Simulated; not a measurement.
Stepwise reaction of `CB(F)[SiH2]F` with hydrogen, as a gas-phase model of exchange steps in deposition or etching. ΔE in kJ/mol.

Calculated with an electronic-structure code (gas phase, PBE0-D4/def2-TZVP geometries, no zero-point term in ΔE). CCSD(T)/CBS adds triple-zeta CCSD(T) − MP2 to the extrapolated MP2 energy (def2 sets, frozen cores). This one scheme is used for every species. DFT in def2-TZVPP. B3LYP here is the variant with VWN-RPA as its local correlation; programs differ in this. Each species was taken in one conformer, which may not be the lowest.

| step | reaction | PBE-D4 | B3LYP-D4 | ωB97M-V | CCSD(T)/CBS |
| --- | --- | --- | --- | --- | --- |
| 1 | `CB(F)[SiH2]F` + H₂ → `CB(F)[SiH3]` + H–F | 97.0 | 107.4 | 105.9 | 102.7 |
| 2 | `CB(F)[SiH3]` + H₂ → `CB[SiH3]` + H–F | 129.8 | 131.6 | 130.7 | 122.3 |

**Question.** By hand: ΔE of the 2 steps together at CCSD(T)/CBS.

**Answer.** (102.7) + (122.3) = 225.0 kJ/mol, or 112.5 kJ/mol a step.

In ΔE each step is higher than the one before. All are uphill at CCSD(T)/CBS. PBE-D4 differs from CCSD(T)/CBS by -5.7 to 7.5 kJ/mol a step. Isolated molecules leave out the surface, adducts and barriers. Largest T1 diagnostic: 0.013.

Wall-clock times of runs on species here (2 to 10 atoms): PBE-D4/def2-TZVPP single point (5 runs), 0.1 to 3.3 s each on 2 to 4 threads; PBE0-D4/def2-TZVP vibrational analysis (4 runs), 0.15 s to 2.4 min each on 2 threads. The processor was Intel Xeon Platinum 8488C (where recorded). Some hosts were shared, so the times are rough. The program was a development build.
